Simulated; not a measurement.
Isoelectronic series with 87 electrons, all held in the configuration [Rn] 5f1, which need not be the ground one along the series. All-electron calculation, scalar-relativistic Kohn-Sham, BLYP, spin-unpolarised, spherical densities, point nucleus. Program: a radial shooting solver on a logarithmic mesh with Libxc functionals. Total energies (hartree) and mean radii <r> (bohr) (* marks an orbital that is empty in some or all of the ions):

ion,E (hartree),6d*,5f,6p,6s,5d
Pa4+,-27204.6964,2.411,1.389,1.770,1.477,0.9027
Es12+,-33791.2327,1.497,0.8661,1.271,1.111,0.7234
Bh20+,-41421.2172,1.147,0.6750,1.016,0.8939,0.6073
Mc28+,-50318.7668,0.9426,0.5619,0.8514,0.7434,0.5248

5f drops below 6p between Pa4+ and Es12+.

Run times: 4 timed runs behind this took 0.2 to 0.22 s of wall time each, on one thread (processor not recorded).
